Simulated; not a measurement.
Reactions of CH4BrClSi (`C[SiH](Cl)Br`).

Gas-phase electronic energies from the program, PBE0-D4/def2-TZVP geometries. CBS: MP2 limit from def2 TZ/QZ plus the TZ coupled-cluster correction, frozen cores. This one scheme is used for every species, atoms too. Functionals use def2-TZVPP. Open shells (•) are unrestricted, without spin–orbit coupling. Spin–orbit coupling would lower the free atoms: a little for C, Cl, Si; clearly for Br. For Br outer-core shells are correlated without core-valence functions, so the limit isn't a true one: a few kJ/mol of doubt a bond, and 10 to 20 or more in all where bonds break to atoms. Scalar relativity is left out up to krypton. One conformer a species, not always the lowest.

```csv
reaction,ωB97M-V (eV),B2PLYP (eV),PBE0-D4 (eV)
`C[SiH](Cl)Br` + H₂ → `Cl[SiH2]Br` + CH₄,-0.11,-0.19,-0.11
`C[SiH](Cl)Br` → Br• + `C[SiH]Cl`•,4.37,4.19,4.28
`C[SiH](Cl)Br` + `[F][Al]([F])[Cl]` → `C[SiH](Cl)[Al]([F])[Cl]` + `FBr`,5.29,5.32,5.12
`C[SiH](Cl)Br` + H₂O → `C[SiH](O)Br` + HCl,-0.02,-0.06,0.04
`C[SiH](Cl)Br` + HBr → `C[SiH](Br)Br` + HCl,0.05,0.06,0.03
`C[SiH](Cl)Br` + `OC=S` → `C[SiH](Cl)OC=S` + HBr,0.04,0.00,0.11
`C[SiH](Cl)Br` → Br• + C• + Cl• + 4 H• + Si•,28.23,27.71,28.17
`C[SiH](Cl)Br` → `CBr` + `[SiH]Cl`,3.69,3.61,3.83
`C[SiH](Cl)Br` + `NB(N)O` → `CNB(N)O` + `Cl[SiH2]Br`,0.98,0.94,0.96
`C[SiH](Cl)Br` + H₂ → `C[SiH2]Br` + HCl,0.87,0.81,0.85
```

Q: Give the CCSD(T)/CBS values in the same order. (Estimate.)

A: The calculation gave: -0.11, 4.49, 5.42, 0.01, 0.02, 0.03, 28.28, 3.76, 0.98, 0.86 eV.

Largest T1 diagnostic: 0.018, for `OC=S`.

Wall times of runs on species here (2 to 12 atoms): PBE0-D4/def2-TZVPP single point (20 runs), 0.05 to 7 s each; PBE0-D4/def2-TZVP vibrational analysis (18 runs), 0.15 s to 4.1 min each. They ran on 2 to 4 threads of various AMD EPYC, Arm Neoverse and Intel Xeon processors (where recorded). Some hosts were shared, and the program was a development build.
